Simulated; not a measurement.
Reactions of CH7AlOSi2, SMILES `O=C[SiH2][SiH2][AlH2]`.

Computed with an electronic-structure code on PBE0-D4/def2-TZVP structures; ΔE is electronic, products minus reactants. CBS: MP2 limit from def2 TZ/QZ plus the TZ coupled-cluster correction, frozen cores. This one scheme is used for every species. DFT in def2-TZVPP. For Br, Ga, Ge outer-core shells are correlated without core-valence functions, which leaves a few kJ/mol of doubt a bond. Scalar relativity is left out up to krypton. Each species was taken in one conformer, which may not be the lowest.

```json
{"reaction": "`O=C[SiH2][SiH2][AlH2]` + SiH₄ → `O=C[SiH2][SiH2][SiH3]` + `[AlH3]`", "HF/CBS(def2) (kcal/mol)": "2.3", "PBE-D4 (kcal/mol)": "3.0", "CCSD(T)/CBS(def2) (kcal/mol)": "1.8"}
{"reaction": "`O=C[SiH2][SiH2][AlH2]` + `N[SiH2][GeH3]` → `[AlH2][NH][SiH2][GeH3]` + `O=C[SiH2][SiH3]`", "HF/CBS(def2) (kcal/mol)": "-25.5", "PBE-D4 (kcal/mol)": "-18.4", "CCSD(T)/CBS(def2) (kcal/mol)": "-23.1"}
{"reaction": "`O=C[SiH2][SiH2][AlH2]` + H₂ → `C=O` + `[AlH2][SiH2][SiH3]`", "HF/CBS(def2) (kcal/mol)": "-15.5", "PBE-D4 (kcal/mol)": "-5.6", "CCSD(T)/CBS(def2) (kcal/mol)": "-8.6"}
{"reaction": "`O=C[SiH2][SiH2][AlH2]` + HBr → `O=C[SiH2]Br` + `[AlH2][SiH3]`", "HF/CBS(def2) (kcal/mol)": "-24.1", "PBE-D4 (kcal/mol)": "-14.1", "CCSD(T)/CBS(def2) (kcal/mol)": "-18.8"}
{"reaction": "`O=C[SiH2][SiH2][AlH2]` + H–F → `O=C[SiH2][SiH2]F` + `[AlH3]`", "HF/CBS(def2) (kcal/mol)": "-33.4", "PBE-D4 (kcal/mol)": "-17.4", "CCSD(T)/CBS(def2) (kcal/mol)": "-23.5"}
{"reaction": "`O=C[SiH2][SiH2][AlH2]` + H₂ → `O=C[SiH2][SiH3]` + `[AlH3]`", "HF/CBS(def2) (kcal/mol)": "-8.4", "PBE-D4 (kcal/mol)": "3.9", "CCSD(T)/CBS(def2) (kcal/mol)": "-0.1"}
{"reaction": "`O=C[SiH2][SiH2][AlH2]` + `NC(O)=S` → `NC(=S)[O][AlH2]` + `O=C[SiH2][SiH3]`", "HF/CBS(def2) (kcal/mol)": "-27.2", "PBE-D4 (kcal/mol)": "-17.0", "CCSD(T)/CBS(def2) (kcal/mol)": "-22.6"}
{"reaction": "`O=C[SiH2][SiH2][AlH2]` + CH₃NH₂ → `CN[SiH2]C=O` + `[AlH2][SiH3]`", "HF/CBS(def2) (kcal/mol)": "-14.3", "PBE-D4 (kcal/mol)": "-3.9", "CCSD(T)/CBS(def2) (kcal/mol)": "-9.1"}
{"reaction": "`O=C[SiH2][SiH2][AlH2]` + `[GaH3]` → `[AlH2][SiH2][SiH2][GaH2]` + `C=O`", "HF/CBS(def2) (kcal/mol)": "-9.3", "PBE-D4 (kcal/mol)": "-11.9", "CCSD(T)/CBS(def2) (kcal/mol)": "-12.1"}
{"reaction": "`O=C[SiH2][SiH2][AlH2]` → `[AlH2][CH]1O[SiH2][SiH2]1`", "HF/CBS(def2) (kcal/mol)": "-13.1", "PBE-D4 (kcal/mol)": "-13.0", "CCSD(T)/CBS(def2) (kcal/mol)": "-18.2"}
```

Largest T1 diagnostic: 0.017, for `NC(=S)[O][AlH2]`.

Wall times of runs on species here (2 to 13 atoms): PBE-D4/def2-TZVPP single point (22 runs), 0.1 to 4 s each; PBE0-D4/def2-TZVPP single point (22 runs), 0.05 to 6 s each; PBE0-D4/def2-TZVP relaxation (22 runs), 0.15 s to 3.2 min each; PBE0-D4/def2-TZVP vibrational analysis (16 runs), 0.15 s to 3.9 min each; CCSD(T)/def2-TZVPP single point (22 runs), 0.1 s to 5.5 min each. They ran on 2 to 4 threads of various AMD EPYC, Arm Neoverse and Intel Xeon processors (where recorded). Some hosts were shared, and the program was a development build.
